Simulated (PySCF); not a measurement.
These compounds are isomers of formula C5H13ClOSi2.

A. `CC/C(=C\[SiH2]OC)[SiH2]Cl`
B. `C(=C(/OCC)[SiH2]CCl)/[SiH3]`
C. SMILES C=C(Cl)[SiH2]OC[SiH](C)C

Spectrum 1. ¹H NMR (300 MHz, computed): δ 6.49 (m, 1H), 6.36 (m, 1H), 4.84 (s, 2H), 4.42 (m, 1H), 3.74 (d, 2H), 0.27 (d, 6H). ¹³C{¹H} NMR (computed): δ 149.3 (C), 135.9 (CH2), 57.1 (CH2), -5.7 (CH3).

Spectrum 2. ¹H NMR (300 MHz, computed): δ 6.56 (t, 1H), 5.21 (s, 2H), 5.10 (d, 2H), 3.78 (s, 3H), 2.48 (q, 2H), 1.16 (t, 3H). ¹³C{¹H} NMR (computed): δ 176.7 (C), 146.1 (CH), 53.4 (CH3), 35.5 (CH2), 18.2 (CH3).

Spectrum 3. ¹H NMR (300 MHz, computed): δ 5.68 (q, 1H), 4.75 (t, 2H), 4.10 (d, 3H), 4.06 (q, 2H), 3.11 (t, 2H), 1.46 (t, 3H). ¹³C{¹H} NMR (computed): δ 174.2 (C), 119.3 (CH), 67.3 (CH2), 28.5 (CH2), 17.8 (CH3).

PySCF calculation with PBE0/pcSseg-1 with gauge-including orbitals and GFN2-xTB geometry; non-relativistic Hamiltonian, isolated molecule, fast rotation and ring inversion assumed for equivalent nuclei, one computed conformer.

Scale: ¹H, ¹³C vs TMS (reference shieldings calculated alike). Where no couplings were computed, multiplicities follow the n + 1 count of equivalent neighbours, and m marks all less simple cases (inequivalent or close neighbours, rings, F or P nearby). Shifts are as computed. Against solution values, carbons near 30 ppm lie about +3 ppm off and those near 130 ppm about +5 ppm; carbons on Cl a further +6 ppm. Of 1211 compounds with measured shifts, 218 miss one by over three times the rms of a fit or turn the order of signals round; such compounds aren't used in these exercises. Carbons bonded to Cl come out too deshielded.

Which spectrum belongs to which compound?

## Answers

1–C, 2–A, 3–B.

- Spectrum 1 (C): 4 ¹³C signals; δC 149.3 is a fully substituted alkene carbon; δC 135.9 is a terminal =CH2 carbon.
- Spectrum 2 (A): 5 ¹³C signals; δC 146.1 is an alkene CH; δC 53.4 is a methyl carbon bonded to O.
- Spectrum 3 (B): 5 ¹³C signals; δC 174.2 is an alkene carbon bearing oxygen; δC 67.3 is an sp3 CH2 bonded to O.

Cost: 3 timed runs behind this (PBE0/pcSseg-1 NMR shielding; inputs of 22 atoms) took 92 s to 2.3 min of wall time each, on one thread of Arm Neoverse N1 or Intel Xeon at 2.7 GHz. The hosts were shared with other jobs, which can slow a run.
